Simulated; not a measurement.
Results of a calculation; reference values are marked as such.
Species: Au V. Configuration: [Xe] 4f14 5d7 (the NIST ground configuration).

Level of theory: Dirac Kohn-Sham, PBE, spin-unpolarised, spherical densities, finite nucleus; open shells fill j = l - 1/2 first; Fermi nuclear charge, rms radius 5.4371 fm (a radial shooting solver on a logarithmic mesh with Libxc functionals).

Energy parts (Ry):
total: -38079.5194
kinetic: 43718.3652
electron-nucleus: -95603.6392
Hartree: 14533.1273
exchange-correlation: -727.3727

Orbitals (lengths in bohr, moments of r in powers of bohr; r(max) is where P^2 peaks; r(90%) holds 90 % of the orbital's charge):
orbital  occ.  eigenvalue (Ry)  r(90%)   r(max)   <1/r>  small-component weight
1s1/2       2        -5928.569  0.0308  0.01042   95.68                9.00e-02
2s1/2       2        -1048.457   0.110  0.06039   23.52                2.06e-02
2p1/2       2        -1005.875  0.0967  0.04446   23.49                2.07e-02
2p3/2       4        -870.9706   0.108  0.05184   19.14                1.84e-02
3s1/2       2        -250.3927   0.270   0.1699   8.634                6.89e-03
3p1/2       2        -231.1747   0.261   0.1586   8.549                6.83e-03
3p3/2       4        -201.4048   0.283   0.1735   7.416                6.17e-03
3d3/2       4        -169.3858   0.256   0.1352   7.314                6.05e-03
3d5/2       6        -162.9868   0.263   0.1393   7.055                5.87e-03
4s1/2       2        -57.36281   0.584   0.3832   3.653                2.33e-03
4p1/2       2        -49.15173   0.595   0.3814   3.544                2.24e-03
4p3/2       4        -42.01227   0.643   0.4122   3.151                1.98e-03
4d3/2       4        -28.55116   0.675   0.4052   2.948                1.78e-03
4d5/2       6        -27.22119   0.691   0.4147   2.857                1.72e-03
4f5/2       6         -9.95871   0.794   0.3732   2.483                1.34e-03
4f7/2       8         -9.67811   0.805   0.3778   2.447                1.32e-03
5s1/2       2        -11.74739    1.32   0.8479   1.486                5.92e-04
5p1/2       2         -9.06004    1.43   0.8948   1.364                5.11e-04
5p3/2       4         -7.81215    1.56   0.9726   1.225                4.37e-04
5d3/2       4         -4.11271    2.04    1.152  0.9538                2.74e-04
5d5/2       3         -3.96644    2.10    1.184  0.9243                2.60e-04

The highest occupied level is 5d5/2 at -53.966 eV. The density falls to 0.001 e/bohr^3 at r = 3.11 bohr. The electron density at the nucleus is 2.143e+06 e/bohr^3.

Time and hardware: the calculation behind this took 0.22 s (wall time) on one thread (processor not recorded).
